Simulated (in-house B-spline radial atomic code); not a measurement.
Successive ionisation energies of lawrencium; each step leads to the configuration of the next row (after the last: [Ar] 3d10 4s2 4p4). Dirac energy differences include first-order Breit, QED and recoil terms. NIST's values go from ground level to ground level; the uncertainty of those that are theory runs from under 0.1 % in few-electron ions to several per cent in heavy many-electron ones. Computed with a radial B-spline atomic code at the basis-set limit: Dirac-Hartree-Fock, average of the configuration, finite nuclei.

| ion | configuration | ionisation energy (eV) | tabulated value (eV) | computed minus tabulated (eV) | highest orbital | largest mean radius (bohr) |
| --- | --- | --- | --- | --- | --- | --- |
| Lr52+ | [Kr] 4d10 4f5 | 2930.0 | 2860 | 70 | 4f7/2 | 0.28342 |
| Lr53+ | [Kr] 4d10 4f4 | 3018.6 | 2960 | 59 | 4f7/2 | 0.28218 |
| Lr54+ | [Kr] 4d10 4f3 | 3108.2 | 3060 | 48 | 4f7/2 | 0.28094 |
| Lr55+ | [Kr] 4d10 4f2 | 3198.8 | 3150 | 49 | 4f7/2 | 0.2797 |
| Lr56+ | [Kr] 4d10 4f1 | 3290.4 | 3250 | 40 | 4f7/2 | 0.27847 |
| Lr57+ | [Kr] 4d10 | 3780.3 | 3741 | 39 | 4d5/2 | 0.27724 |
| Lr58+ | [Kr] 4d9 | 3865.1 | 3821 | 44 | 4d5/2 | 0.2762 |
| Lr59+ | [Kr] 4d8 | 3950.4 | 3906 | 44 | 4d5/2 | 0.27517 |
| Lr60+ | [Kr] 4d7 | 4036.3 | 3996 | 40 | 4d5/2 | 0.27414 |
| Lr61+ | [Kr] 4d6 | 4122.9 | 4082 | 41 | 4d5/2 | 0.27312 |
| Lr62+ | [Kr] 4d5 | 4210.2 | 4165 | 45 | 4d5/2 | 0.27211 |
| Lr63+ | [Kr] 4d4 | 4298.0 | 4360 | -62 | 4d5/2 | 0.2711 |
| Lr64+ | [Kr] 4d3 | 4386.5 | 4448 | -62 | 4d5/2 | 0.2701 |
| Lr65+ | [Kr] 4d2 | 4475.6 | 4540 | -64 | 4d5/2 | 0.2691 |
| Lr66+ | [Kr] 4d1 | 4565.3 | 4630 | -65 | 4d5/2 | 0.26811 |
| Lr67+ | [Ar] 3d10 4s2 4p6 | 5178.0 | 4990 | 188 | 4p3/2 | 0.26713 |
| Lr68+ | [Ar] 3d10 4s2 4p5 | 5267.6 | 5070 | 198 | 4p3/2 | 0.26597 |

Where a p, d or f electron is removed, the computed value is a mean over both j, so it misses the tabulated one by a part of the spin-orbit splitting; averaging over terms and missing correlation add to the gap, relatively most at low charge.

Run times: 18 timed runs behind this took 0.5 to 1.3 s of wall time each (median 0.7 s), on one thread (processor not recorded).
